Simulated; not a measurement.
Total energies of CH$_{3}$Cl$_{2}$InS (`C[S][In]([Cl])[Cl]`).

```xyz
8

C     0.867   -1.070   -0.631
S     1.303    0.586   -0.009
In   -0.791    1.345    0.734
Cl   -2.632   -0.046    0.503
Cl   -1.174    3.405    1.694
H     0.150   -1.016   -1.448
H     1.799   -1.496   -1.004
H     0.479   -1.706    0.161
```

The species carries charge 0 and has multiplicity 1. Correlated methods include outer-core shells of In, which these sets cover unevenly. In takes the def2 core potential. Geometry: relaxed with PBE0-D4/def2-TZVP. It is one conformer, not always the lowest. Basis def2-TZVPP.

RPA on PBE orbitals: Hartree–Fock energy of these orbitals -1545.48540 Eh, correlation -1.58639 Eh (frozen core).

```
functional  energy without D4 (Eh)  D4 term (kJ/mol)
    revPBE             -1548.62761             -55.2
 CAM-B3LYP             -1548.82367             -21.7
```

Give the same for LDA (SPW92), PBE, BLYP, r2SCAN, B97M-V, PBE0, B3LYP, r2SCANh, r2SCAN0, HSE06 (plane-wave form), BHLYP, LC-ωPBE, ωB97X-V, ωB97M-V, B2PLYP, PBE-QIDH. (Best estimate.)

The program gave:
```csv
functional,energy without D4 (Eh),D4 term (kJ/mol)
LDA (SPW92),-1543.79568,–
PBE,-1548.23176,-23.5
BLYP,-1548.75478,-48.7
r2SCAN,-1548.79517,-5.7
B97M-V,-1548.49967,–
PBE0,-1548.34488,-20.5
B3LYP,-1548.94697,-38.4
r2SCANh,-1548.77529,-6.3
r2SCAN0,-1548.74706,-7.0
HSE06 (plane-wave form),-1548.31867,-19.6
BHLYP,-1548.72700,-35.9
LC-ωPBE,-1548.47045,–
ωB97X-V,-1548.60512,–
ωB97M-V,-1548.69431,–
B2PLYP,-1548.19585,–
PBE-QIDH,-1547.88473,–
```

B3LYP takes the VWN-RPA correlation (the form of Gaussian; ORCA's B3LYP/G). HSE06 is the plane-wave form, built on full-range PBE exchange. The double hybrids freeze the cores in their second-order part.

LC-ωPBE has ω = 0.4 bohr⁻¹.

Wall-clock times of runs on this molecule (8 atoms): LC-wPBE/def2-TZVPP single point, 3.1 s; PBE0-D4/def2-TZVPP single point, 4.4 s; wB97X-V/def2-TZVPP single point, 10 s; wB97M-V/def2-TZVPP single point, 15 s; PBE0-D4/def2-TZVP relaxation, 99 s; PBE0-D4/def2-TZVP vibrational analysis, 2.8 min. They ran on 4 threads of Arm Neoverse V2. The hosts were shared, and the program was a development build.
